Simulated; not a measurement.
The same bond dissociation along the group C, Si, Ge.

Calculated with an electronic-structure code (gas phase, PBE0-D4/def2-TZVP geometries, no zero-point term in ΔE). CCSD(T)/CBS adds triple-zeta CCSD(T) − MP2 to the extrapolated MP2 energy (def2 sets, frozen cores). This one scheme is used for every species, atoms too. DFT in def2-TZVPP. No spin–orbit coupling; open shells (•) take unrestricted orbitals. Bonds to Ge are less sure, by a few kJ/mol each and by 10 to 20 or more in all where they break to atoms, as the def2 sets lack core-valence functions. Scalar relativity is left out up to krypton.

```json
{"reaction": "`FC(F)Cl` → H• + `F[C](F)Cl`•", "B97M-V (kcal/mol)": "106.3", "ωB97M-V (kcal/mol)": "108.3", "B2PLYP (kcal/mol)": "105.8", "PBE0-D4 (kcal/mol)": "103.4", "CCSD(T)/CBS(def2) (kcal/mol)": "109.5"}
{"reaction": "`F[SiH](F)Cl` → H• + `F[Si](F)Cl`•", "B97M-V (kcal/mol)": "101.2", "ωB97M-V (kcal/mol)": "102.8", "B2PLYP (kcal/mol)": "100.2", "PBE0-D4 (kcal/mol)": "97.0", "CCSD(T)/CBS(def2) (kcal/mol)": "103.5"}
{"reaction": "`[F][GeH]([F])[Cl]` → H• + `[F][Ge]([F])[Cl]`•", "B97M-V (kcal/mol)": "88.3", "ωB97M-V (kcal/mol)": "87.6", "B2PLYP (kcal/mol)": "87.0", "PBE0-D4 (kcal/mol)": "84.9", "CCSD(T)/CBS(def2) (kcal/mol)": "92.3"}
```

Largest T1 diagnostic: 0.015, for `F[C](F)Cl`•.

Wall-clock times of runs on species here (4 to 5 atoms): PBE0-D4/def2-TZVPP single point (6 runs), 1.4 to 6 s each; PBE0-D4/def2-TZVP vibrational analysis (6 runs), 28 to 61 s each. They ran on 2 threads (processor not recorded). The program was a development build.
